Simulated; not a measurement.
Species: Ra57+. Configuration: [Ar] 3d10 4s2 4p1. Calculated with a radial shooting solver on a logarithmic mesh with Libxc functionals: Dirac Kohn-Sham, BLYP, spin-unpolarised, spherical densities, finite nucleus; open shells fill j = l - 1/2 first; Fermi nuclear charge, rms radius 5.7211 fm.

Unscreened Slater integrals over Kohn-Sham orbitals (eV). Large and small components are both included. Empty in this configuration: 4p3/2.

| integral | value |
|---|---|
| F0(4p1/2,4p1/2) | 81.353 |
| F0(4p1/2,4s1/2) | 80.506 |
| G1(4p1/2,4s1/2) | 53.018 |
| F0(4p1/2,3d5/2) | 101.42 |
| G3(4p1/2,3d5/2) | 10.316 |
| F0(4p1/2,3d3/2) | 102.17 |
| G1(4p1/2,3d3/2) | 10.129 |
| F0(4p1/2,4p3/2) | 78.198 |
| G2(4p1/2,4p3/2) | 38.428 |
| F0(4s1/2,4s1/2) | 79.772 |
| F0(4s1/2,3d5/2) | 99.445 |
| G2(4s1/2,3d5/2) | 9.7848 |
| F0(4s1/2,3d3/2) | 100.12 |
| G2(4s1/2,3d3/2) | 9.6103 |
| F0(4s1/2,4p3/2) | 77.511 |
| G1(4s1/2,4p3/2) | 51.095 |
| F0(3d5/2,3d5/2) | 171.12 |
| F2(3d5/2,3d5/2) | 88.070 |
| F4(3d5/2,3d5/2) | 56.873 |
| F0(3d5/2,3d3/2) | 174.00 |
| F2(3d5/2,3d3/2) | 88.936 |
| G2(3d5/2,3d3/2) | 86.512 |
| G4(3d5/2,3d3/2) | 55.830 |
| F0(3d5/2,4p3/2) | 95.592 |
| F2(3d5/2,4p3/2) | 28.253 |
| G1(3d5/2,4p3/2) | 9.0220 |
| G3(3d5/2,4p3/2) | 9.2254 |
| F0(3d3/2,3d3/2) | 177.10 |
| F2(3d3/2,3d3/2) | 90.052 |
| F0(3d3/2,4p3/2) | 96.254 |
| F2(3d3/2,4p3/2) | 27.659 |
| G1(3d3/2,4p3/2) | 8.9975 |
| G3(3d3/2,4p3/2) | 9.0217 |
| F0(4p3/2,4p3/2) | 75.537 |
| F2(4p3/2,4p3/2) | 38.836 |

Cost: the calculation behind this needed 0.08 s on one thread of AMD EPYC 7R43. The host was shared with other jobs.
